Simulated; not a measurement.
A set of 12 reactions (ligand exchange), with CCSD(T)/CBS values in kJ/mol:

```csv
reaction,ΔE
`O[SiH2]O[SiH2]F` + H₂Te → `F[SiH2][TeH]` + `O[SiH2]O`,67.2
`FCO[SiH2]BCl` + NH₃ → `NBCl` + `FCO[SiH3]`,-155.9
`CO[CH2][AlH][CH3]` + `O[SiH3]` → `[CH3][AlH][O][SiH3]` + `COC`,-192.1
`C=C[SiH3]` + `OB(O)Br` → `OB(Br)O[SiH3]` + `C=C`,-92.3
`C[SiH](N)CS` + CH₃OH → `CO[SiH](C)N` + CH₃SH,-106.0
`[F][InH][SiH3]` + `NC(N)=O` → `NC(=O)N[SiH3]` + `[F][InH2]`,-17.9
`C=C[Si](O)(O)[SiH3]` + `[OH][SnH2][OH]` → `[OH][SnH2][O][SiH3]` + `C=C[SiH](O)O`,-113.5
`BOC(C)[SiH3]` + `O[SiH2]S` → `BO[SiH2]S` + `CC(O)[SiH3]`,17.7
`[CH3][SnH]([CH3])[SiH3]` + `OC[TeH]` → `[SiH3]OC[TeH]` + `[CH3][SnH2][CH3]`,-55.1
`C[SiH](S)O[SiH3]` + `CO[SiH](O)Br` → `CO[SiH](Br)O[SiH3]` + `C[SiH](O)S`,-0.9
`[SiH3]C1(Cl)C=C1` + `[OH][GeH]([F])[SH]` → `[OH][GeH]([F])[S][SiH3]` + `ClC1C=C1`,-65.7
`S[CH2][GeH3]` + `[SH][GeH3]` → `[GeH3][S][GeH3]` + CH₃SH,-65.8
```

Isolated molecules relaxed with PBE0-D4/def2-TZVP; ΔE leaves out vibrations. CCSD(T)/CBS is the MP2 limit (def2-TZVPP, def2-QZVPP) plus CCSD(T) − MP2 in def2-TZVPP, frozen cores. This one scheme is used for every species. Functionals use def2-TZVPP. B3LYP here is the variant with VWN-RPA as its local correlation; programs differ in this. Elements past krypton have def2 core potentials. For Br, Ge, In, Sn, Te outer-core shells are correlated without core-valence functions, which leaves a few kJ/mol of doubt a bond. Scalar relativity is left out up to krypton. Each species was taken in one conformer, which may not be the lowest.

Question: Give the mean, mean absolute and largest difference (level minus CCSD(T)/CBS, kJ/mol) for: PBE-D4, PBE0-D4, B3LYP-D4, ωB97M-V, B2PLYP, PBE, B3LYP, HF/def2-TZVPP, CCSD(T)/def2-TZVPP, HF/def2-QZVPP, MP2/def2-QZVPP, SCS-MP2/def2-QZVPP, HF/CBS(def2), MP2/CBS(def2). (An estimate is asked.)

Answer: the program gave:
```tsv
level	mean	mean absolute	largest
PBE-D4	8.4	11.9	32.5
PBE0-D4	4.7	7.7	21.0
B3LYP-D4	-0.1	2.6	5.6
ωB97M-V	-0.6	2.2	-7.4
B2PLYP	-2.1	3.4	-9.4
PBE	8.0	11.3	30.5
B3LYP	-0.7	3.7	-9.6
HF/def2-TZVPP	-11.5	15.7	-30.0
CCSD(T)/def2-TZVPP	0.2	1.9	6.8
HF/def2-QZVPP	-12.2	16.9	-32.6
MP2/def2-QZVPP	-2.9	3.0	-8.2
SCS-MP2/def2-QZVPP	-4.3	5.2	-12.6
HF/CBS(def2)	-12.4	17.0	-33.0
MP2/CBS(def2)	-2.7	3.0	-7.2
```

The largest T1 diagnostic in the set is 0.016, for `[F][InH2]` (customary mark 0.02).

CCSD(T)/CBS is a level of theory with its own doubt, and the functionals carry their triple-zeta basis error, so these figures describe this set and don't rank the functionals.

Wall-clock times of runs on species here (3 to 14 atoms): PBE-D4/def2-TZVPP single point (47 runs), 0.3 to 8 s each on 2 to 4 threads, plus one NVIDIA H100 GPU for 4 of the runs; B97M-V/def2-TZVPP single point (34 runs), 0.9 to 14 s each on 2 to 4 threads; MP2/def2-QZVPP single point (41 runs), 3.5 to 42 s each on 2 to 4 threads, plus one NVIDIA H100 GPU for 6 of the runs; PBE0-D4/def2-TZVP vibrational analysis (34 runs), 1.5 s to 3.9 min each on 2 to 4 threads, plus one NVIDIA H100 GPU for one of the runs. They ran on various AMD EPYC, Arm Neoverse and Intel Xeon processors (where recorded). Some hosts and some GPUs were shared, so the times are rough. The program was a development build.
